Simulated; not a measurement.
Question: These are the eigenvalues of the occupied orbitals of an atom or ion with whole-number occupations (hartree). Method: Dirac Kohn-Sham, BLYP, spin-unpolarised, spherical densities, point nucleus; computed with a radial shooting solver on a logarithmic mesh with Libxc functionals.

orbital  eigenvalue
1s1/2     -6420.080
2s1/2     -1287.176
2p1/2     -1245.710
2p3/2     -919.8001
3s1/2     -346.0664
3p1/2     -327.6354
3p3/2     -249.4486
3d3/2     -223.0037
3d5/2     -209.1064
4s1/2     -101.5673
4p1/2     -92.97989
4p3/2     -71.01974
4d3/2     -58.31074
4d5/2     -54.64700
4f5/2     -37.93644
4f7/2     -36.87465
5s1/2     -30.32485
5p1/2     -26.63178
5p3/2     -20.47732
5d3/2     -15.25900
5d5/2     -14.35941
6s1/2     -10.14148
6p1/2      -8.80772
5f5/2      -8.24157
5f7/2      -8.05510
6p3/2      -7.36383

Which element is it, and in what charge state? The configuration may be excited. Open shells, if any, fill j = l - 1/2 first.

Answer: Z = 108, hassium, charge +11: Hs11+ in [Rn] 5f11. The list shows which subshells hold electrons but not how many an open one holds; the 1s level, -6420.1 hartree, gives Z - s = 113.3 by -(Z - s)^2/2, which with screening and relativity narrows Z to a few neighbours, and the depths of the outer levels then fix element, charge and occupations together.

Run time: the run behind this took 0.31 s (wall time) on one thread (processor not recorded).
